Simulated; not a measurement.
Values are calculated unless marked as measured or tabulated.
Species: the vanadium ion V2+. Configuration: [Ar] 3d2.75 4p0.25 (fractional occupations, a model configuration). Code: a radial shooting solver on a logarithmic mesh with Libxc functionals. Model: scalar-relativistic Kohn-Sham, LDA (Slater exchange, Perdew-Wang correlation), spin-polarised, spherical densities, finite nucleus; open shells are filled with parallel spins first; Fermi nuclear charge, rms radius 3.6002 fm.

Normalised radial functions P(r) = r R(r), r in bohr:

```
   r/bohr * 3s up, o 3s down, + 3p up (the largest magnitude, 1.11, reaches the edge; | marks zero, & curves that meet)
 0.004907                             +  &
 0.007321                             +   &
  0.01101                             +    &
  0.01642                             |+     &
   0.0245                             | +     &
  0.03685                             |  +    &
  0.05497                             |    +&
    0.082                             |&       +
   0.1233                      &      |           +
    0.184               &             |            +
   0.2766                 &           |      +
   0.4127                      +      |   &
   0.6157        +                    |                      &
   0.9259   +                         |                          &
    1.381            +                |               &
    2.061                       +     |   &
    3.099                            +&
    4.623                             &
    6.952                             &
    10.37                             &
```

3s up: eigenvalue -89.301 eV, 2 radial nodes at r = 0.0872, 0.380 bohr, <r> = 0.948 bohr, 90 % of the charge inside 1.42 bohr. 3s down: eigenvalue -86.596 eV, 2 radial nodes at r = 0.0871, 0.380 bohr, <r> = 0.949 bohr, 90 % of the charge inside 1.42 bohr. 3p up: eigenvalue -63.344 eV, 1 radial node at r = 0.348 bohr, <r> = 1.01 bohr, 90 % of the charge inside 1.56 bohr.

The calculation behind this took 0.18 s of wall time on one thread of Arm Neoverse N1. The host was shared, so the time is rough.
